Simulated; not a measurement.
Intended: HCl$_{2}$Si, charge +1, singlet, at a GFN2-xTB geometry (a state made from the parent by changing its charge), the program with CCSD/STO-3G.

Here is a job for the program.
Input:
```yaml
crystal:
  periodic: [false, false, false]
  atoms:
    - {symbol: Cl, position_ang: [-1.70944889, -0.32375147, 0.00340062]}
    - {symbol: Si, position_ang: [-0.00677117, 0.59276656, 0.00857423]}
    - {symbol: Cl, position_ang: [1.71640620, -0.28443079, -0.00953919]}
    - {symbol: H, position_ang: [-0.01178316, 1.02704657, 0.00129693]}
basis:
  gaussian:
    orbitals: STO-3G
total_charge: 1
magnetization: {spin_polarized: false}
correlation: {method: ccsd}
```

What the program printed (banner, timings and long lists left out):

```
Functional definition: HF
296 factors; integrals over basis functions are off by at most 3.0e-5 eV
mean field evaluation 1: about -32433.5432 eV, gradient 3.5e1 eV
mean field evaluation 2: about -32433.5636 eV, gradient 3.5e1 eV
mean field evaluation 4: about -32438.6688 eV, gradient 1.4e0 eV
mean field evaluation 8: about -32438.6873 eV, gradient 2.2e-2 eV
mean field evaluation 16: about -32438.6585 eV, gradient 3.5e-1 eV
mean field -32438.68728415 eV, -1192.0997699606 hartree, gradient 1.3e-6 eV, S^2 0.000000; 0 other end points of the search recorded, 0 dependent functions left out
15 core orbitals not correlated
reference -32438.68728415 eV, -1192.0997699606 hartree; 9, 9 occupied and 4, 4 virtual orbitals, 296 factors
second order -1.64792917 eV of doubles, -0.00000000 eV of singles
cycle   1  -1.76941062 eV  change   -1.2e-1 eV  update   8.5e-2
cycle   2  -1.90874526 eV  change   -1.4e-1 eV  update   2.7e-2
cycle   3  -1.94113401 eV  change   -3.2e-2 eV  update   1.5e-2
cycle   4  -1.93960633 eV  change    1.5e-3 eV  update   3.5e-3
cycle   5  -1.93968002 eV  change   -7.4e-5 eV  update   6.2e-4
cycle   6  -1.93974059 eV  change   -6.1e-5 eV  update   1.8e-4
cycle   7  -1.93966268 eV  change    7.8e-5 eV  update   4.0e-5
cycle   8  -1.93967472 eV  change   -1.2e-5 eV  update   1.3e-5
Total energy: -32440.62695888 eV, -1192.1710516920 hartree
```

**Question.** Why isn't this the intended calculation, and what should change?

**Answer.** Two atoms were placed far too close. The run ends without an error, but with the wrong result: -1192.17105 Eh against -1195.22035 Eh for the correct input (3.05 Eh). Mend: move them back to a bonding distance.
Input:
```diff
-    - {symbol: H, position_ang: [-0.01178316, 1.02704657, 0.00129693]}
+    - {symbol: H, position_ang: [-0.02347780, 2.04036659, -0.01568345]}
 basis:
```
